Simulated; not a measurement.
Results of a calculation; reference values are marked as such.
Kinetic energies: the exact non-interacting value of the Kohn-Sham orbitals and orbital-free approximations, in hartree. Species: Pb4+ [Xe] 4f14 5d10; Mn [Ar] 3d5 4s2; Kr [Kr]; Eu61+ [He]; Yb2+ [Xe] 4f14. Code: a radial shooting solver on a logarithmic mesh with Libxc functionals. Model: non-relativistic Kohn-Sham, r2SCAN, spin-polarised, spherical densities, point nucleus; meta-GGA in the generalised Kohn-Sham scheme. Every spin shell is full or empty, so the densities are truly spherical. Functionals are evaluated on that one density, not self-consistently.

| functional | Pb4+ | Mn | Kr | Eu61+ | Yb2+ |
|---|---|---|---|---|---|
| exact | 19520.8 | 1150.06 | 2752.25 | 3929.74 | 13391.4 |
| Thomas-Fermi | 18629 | 1074.1 | 2591.0 | 3604.9 | 12738 |
| von Weizsacker | 6857.6 | 606.71 | 1276.1 | 3929.7 | 4968.5 |
| TF + vW | 25486 | 1680.8 | 3867.2 | 7534.7 | 17706 |
| TF + vW/9 | 19391 | 1141.5 | 2732.8 | 4041.6 | 13290 |
| TF + vW/5 | 20000 | 1195.5 | 2846.3 | 4390.9 | 13731 |
| LC94 | 19527 | 1150.2 | 2753.8 | 4021.3 | 13386 |
| APBEK | 19532 | 1151.4 | 2755.9 | 4015.0 | 13390 |
| Perdew 92 | 19392 | 1141.7 | 2733.1 | 4042.4 | 13291 |
| Thakkar | 19370 | 1145.9 | 2739.5 | 4028.8 | 13285 |
| Pearson | 19361 | 1135.0 | 2723.5 | 3841.4 | 13266 |
| LKT | 22603 | 1443.2 | 3352.5 | 6395.1 | 15630 |
| PG1 | 21924 | 1383.9 | 3226.6 | 6107.9 | 15138 |
| DePristo-Kress | 19484 | 1149.3 | 2750.7 | 4049.6 | 13358 |
| Ernzerhof | 19431 | 1146.7 | 2742.2 | 4197.4 | 13320 |

Run times: 5 timed runs behind this needed 0.03 to 0.19 s of wall time each (median 0.13 s), on one thread (processor not recorded).
